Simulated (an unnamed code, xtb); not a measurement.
PBE against CCSD(T) for [BHN]−, multiplicity 1. Each level is taken at its own relaxed geometries (xtb for GFN-FF, GFN1-xTB; the unnamed code for the rest; where no basis is named, def2-TZVPD; correlated levels with the program's default frozen cores; DFT functionals carry a dispersion term only where D3 is named).

The structure compared is the lowest at CCSD(T) among those that both levels reach and that pass the checks made (modes over 15 cm⁻¹, clear bonding, no singlet with degenerate open orbitals and, where defined, T1 under 0.022 for singlets or 0.03 for open shells and <S²> within 0.1 of the pure value). Its geometry at PBE:

```xyz
3

B     -0.0212     0.0116    -0.0101
N      1.0137    -0.5479     0.4817
H     -0.9925     0.5363    -0.4717
```
Charge -1, spin multiplicity 1.

```json
[
 {"quantity": "lost B–H; formed N–H (bonds: 1 B–N, 1 H–N) (C∞v) above BHN (C∞v) (kcal/mol)", "GFN-FF": "-", "GFN1-xTB": "3.2", "HF/6-31G*": "16.7", "HF/STO-3G": "52.5", "HF": "1.9", "PBE": "8.7", "MP2": "12.4", "CCSD(T)": "[?]"},
 {"quantity": "mean B–H bond (Å)", "GFN-FF": "1.202", "GFN1-xTB": "1.203", "HF/6-31G*": "1.188", "HF/STO-3G": "1.140", "HF": "1.183", "PBE": "1.197", "MP2": "1.188", "CCSD(T)": "[?]"},
 {"quantity": "mean N–B bond (Å)", "GFN-FF": "1.346", "GFN1-xTB": "1.246", "HF/6-31G*": "1.243", "HF/STO-3G": "1.206", "HF": "1.243", "PBE": "1.275", "MP2": "1.286", "CCSD(T)": "[?]"},
 {"quantity": "highest mode (cm⁻¹)", "GFN-FF": "-", "GFN1-xTB": "2382", "HF/6-31G*": "2848", "HF/STO-3G": "3337", "HF": "2810", "PBE": "2655", "MP2": "2749", "CCSD(T)": "[?]"},
 {"quantity": "harmonic zero-point energy (kcal/mol)", "GFN-FF": "-", "GFN1-xTB": "7.98", "HF/6-31G*": "9.06", "HF/STO-3G": "10.64", "HF": "8.88", "PBE": "7.99", "MP2": "8.02", "CCSD(T)": "[?]"}
]
```

Question: Estimate the withheld CCSD(T) values from the levels shown.

Answer: 
- lost B–H; formed N–H (bonds: 1 B–N, 1 H–N) (C∞v) above BHN (C∞v) (kcal/mol), CCSD(T): 9.1
- mean B–H bond (Å), CCSD(T): 1.192
- mean N–B bond (Å), CCSD(T): 1.279
- highest mode (cm⁻¹), CCSD(T): 2704
- harmonic zero-point energy (kcal/mol), CCSD(T): 8.03

PBE − CCSD(T): lost B–H; formed N–H (bonds: 1 B–N, 1 H–N) (C∞v) above BHN (C∞v) (kcal/mol) -0.4; mean B–H bond (Å) +0.004; mean N–B bond (Å) -0.004; highest mode (cm⁻¹) -49; harmonic zero-point energy (kcal/mol) -0.04.

A dash: that level gave no like point that passes the checks, or, for GFN-FF, its modes and saddle points are not compared.

Energy differences are electronic, without zero-point terms. The ab initio and DFT runs are restricted. Only some starts were tried; other isomers or loose complexes may lie lower. Modes are matched by rank, not by symmetry. 

CCSD(T) is a level with limits of its own, so these are differences from it and not errors. Differences are taken before rounding.
GFN-FF builds its bonding topology from the geometry at which each relaxation starts.
Bonds are judged by distance (1.2 times the sum of covalent radii, 1.32 for bridging hydrogen, 1.5 where pieces are held stiffly; atoms across a flat four-ring of two O, N, S or halogen bridges, and doubly bridged s-block atoms, are not joined).
